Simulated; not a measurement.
Geometry (Å), basis def2-TZVP:
```xyz
3

C      0.00000     0.00000    -0.51434
O      0.00000     0.00000     0.58710
H      0.00000     0.00000    -1.61072
```

Output of a run of the program:

```
Functional definition: PBE
integrals: 0.01 GiB planned
375 factors; their error is unknown
mean field: 0.10 GiB planned
mean field evaluation 1: about -3074.9913 eV, gradient 9.1e1 eV
mean field evaluation 2: about -2998.8111 eV, gradient 1.9e2 eV
mean field evaluation 4: about -3087.3941 eV, gradient 1.3e1 eV
mean field evaluation 8: about -3087.7066 eV, gradient 1.1e-1 eV
mean field evaluation 16: about -3087.6983 eV, gradient 4.0e-5 eV
mean field -3087.69829388 eV, -113.4708193829 hartree, gradient 4.0e-5 eV, S^2 0.000000; 0 other end points of the search recorded, 0 dependent functions left out
the calculation of the forces begins
reference -3087.69831399 eV, -113.4708201220 hartree; 7, 7 occupied and 61, 61 virtual orbitals, 375 factors
relax step   1: F+E_penalty+E_count = -3087.69829388 eV  Δ(F+E_penalty+E_count) = +0.000e0 eV  max|allowed force component| = 1.642e0 eV/Å  Δτ_max = 0.0000 Å  (26 SCF iters, accepted)
these checks for a lower state are left out or cut short: starts, cluster_reference, orbital_swaps, neighbouring_geometries, increment
integrals: 0.01 GiB planned
375 factors; their error is unknown
mean field: 0.10 GiB planned
mean field -3087.70869837 eV, -113.4712017409 hartree, gradient 4.1e-6 eV, S^2 0.000000; 0 other end points of the search recorded, 0 dependent functions left out
the calculation of the forces begins
reference -3087.70871854 eV, -113.4712024821 hartree; 7, 7 occupied and 61, 61 virtual orbitals, 375 factors
relax step   2: F+E_penalty+E_count = -3087.70869837 eV  Δ(F+E_penalty+E_count) = -1.040e-2 eV  max|allowed force component| = 1.980e-1 eV/Å  Δτ_max = 0.0101 Å  (29 SCF iters, accepted)
these checks for a lower state are left out or cut short: starts, cluster_reference, orbital_swaps, neighbouring_geometries, increment
integrals: 0.01 GiB planned
375 factors; their error is unknown
mean field: 0.10 GiB planned
mean field evaluation 32: about -3087.7089 eV, gradient 4.0e-6 eV
mean field -3087.70887192 eV, -113.4712081186 hartree, gradient 4.1e-6 eV, S^2 0.000000; 0 other end points of the search recorded, 0 dependent functions left out
the calculation of the forces begins
reference -3087.70889209 eV, -113.4712088599 hartree; 7, 7 occupied and 61, 61 virtual orbitals, 375 factors
relax step   3: F+E_penalty+E_count = -3087.70887192 eV  Δ(F+E_penalty+E_count) = -1.735e-4 eV  max|allowed force component| = 1.609e-2 eV/Å  Δτ_max = 0.0015 Å  (30 SCF iters, accepted)
these checks for a lower state are left out or cut short: starts, cluster_reference, orbital_swaps, neighbouring_geometries, increment
integrals: 0.01 GiB planned
375 factors; their error is unknown
mean field: 0.10 GiB planned
mean field -3087.70887354 eV, -113.4712081784 hartree, gradient 4.1e-6 eV, S^2 0.000000; 0 other end points of the search recorded, 0 dependent functions left out
the calculation of the forces begins
reference -3087.70889371 eV, -113.4712089197 hartree; 7, 7 occupied and 61, 61 virtual orbitals, 375 factors
relax step   4: F+E_penalty+E_count = -3087.70887354 eV  Δ(F+E_penalty+E_count) = -1.626e-6 eV  max|allowed force component| = 1.005e-4 eV/Å  Δτ_max = 0.0002 Å  (30 SCF iters, accepted)
integrals: 0.01 GiB planned
375 factors; their error is unknown
mean field: 0.10 GiB planned
mean field evaluation 64: about -3087.7089 eV, gradient 3.1e-4 eV
mean field -3087.70887354 eV, -113.4712081784 hartree, gradient 4.1e-6 eV, S^2 0.000000; 1 other end points of the search recorded, 0 dependent functions left out
the calculation of the forces begins
reference -3087.70889371 eV, -113.4712089197 hartree; 7, 7 occupied and 61, 61 virtual orbitals, 375 factors
Total energy: -3087.70889371 eV, -113.4712089197 hartree
Atom 0 at     0.000000    -0.000000    -0.515515 Å, force    -0.000000    -0.000000    -0.000035 eV/Å
Atom 1 at    -0.000000     0.000000     0.597718 Å, force    -0.000000     0.000000     0.000100 eV/Å
Atom 2 at    -0.000000     0.000000    -1.620172 Å, force     0.000000     0.000000    -0.000066 eV/Å
Dipole moment:    -0.000000     0.000000    -0.750320 e Å
```

**Question.** Write an input that produces this run.

**Answer.** One answer among several that fit: 
Input:
```yaml
crystal:
  periodic: [false, false, false]
  atoms:
    - {symbol: C, position_ang: [-0.00000000, -0.00000000, -0.51434260]}
    - {symbol: O, position_ang: [0.00000000, 0.00000000, 0.58709749]}
    - {symbol: H, position_ang: [-0.00000000, -0.00000000, -1.61072432]}
basis:
  gaussian:
    orbitals: def2-TZVP
hamiltonian:
  xc: {name: PBE}
total_charge: 1
relax: {f_tol: 0.003, max_steps: 100}
```
